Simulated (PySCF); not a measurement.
**Steps of a relaxation of [Dy(ox)]+**

[Dy(ox)]+ (singlet in the valence; each metal's 4f electrons, 9 of them, lie in its core potential, out of spins and levels). PySCF 2.14.0, RKS PBE0, Dy lcecp-1-SVP with ECP55, O def2-SVP, C def2-SVP; non-relativistic Hamiltonian with scalar-relativistic core potentials where named; density fitting; no spin-orbit coupling. Origin of the start: template. Columns: position (Å) and force (eV/Å). Energies are counted from the last step; some of the 8 steps are shown. Forces carry noise of the integration grid, about 0.01 to 0.03 eV/Å.

Run from Python with OMP_NUM_THREADS=2. Where DIIS fails, smearing, a level shift and second-order steps follow.
It took 43 s on 2 threads of Intel(R) Xeon(R) Platinum 8488C (Sapphire Rapids), on a shared host, from the converged density of the start.

```xyz
7
step 0  E = 3.133 eV
Dy    0.0000    0.0000   -1.1129     0.00    0.00    6.77
O     1.3300    0.0000    0.9417    -0.57    0.00   -5.30
O    -1.3300    0.0000    0.9417     0.57    0.00   -5.30
C     0.7800    0.0000    2.0917     0.55    0.00    5.30
C    -0.7800    0.0000    2.0917    -0.55    0.00    5.30
O     1.3500    0.0000    3.1917    -1.17    0.00   -3.38
O    -1.3500    0.0000    3.1917     1.17    0.00   -3.38
```

```xyz
7
step 2  E = 0.180 eV
Dy    0.0000    0.0000   -0.7239     0.00    0.00   -1.14
O     1.2546    0.0000    0.7780     0.13    0.00    2.23
O    -1.2546    0.0000    0.7780    -0.13    0.00    2.23
C     0.7814    0.0000    2.1401    -0.44    0.00   -2.25
C    -0.7814    0.0000    2.1401     0.44    0.00   -2.25
O     1.4137    0.0000    3.1127     0.93    0.00    0.59
O    -1.4137    0.0000    3.1127    -0.93    0.00    0.59
```

```xyz
7
step 5  E = 0.000 eV
Dy    0.0000    0.0000   -0.7238     0.00    0.00   -0.06
O     1.2504    0.0000    0.8248    -0.03    0.00    0.04
O    -1.2504    0.0000    0.8248     0.03    0.00    0.04
C     0.7839    0.0000    2.1193     0.09    0.00   -0.03
C    -0.7839    0.0000    2.1193    -0.09    0.00   -0.03
O     1.4528    0.0000    3.0865    -0.03    0.00    0.01
O    -1.4528    0.0000    3.0865     0.03    0.00    0.01
```

Where does the relaxation end?

It converges at step 7 in C2v:
```xyz
7
step 7  E = 0
Dy    0.0000    0.0000   -0.7259
O     1.2495    0.0000    0.8249
O    -1.2495    0.0000    0.8249
C     0.7850    0.0000    2.1188
C    -0.7850    0.0000    2.1188
O     1.4509    0.0000    3.0880
O    -1.4509    0.0000    3.0880
```

How did the contacts change?


```json
{"contact": "Dy1–O2 (ox)", "start (Å)": "2.448", "end (Å)": "1.992"}
```


An lcecp potential fixes the number of 4f electrons, so in runs with it no electron can move into or out of that shell.
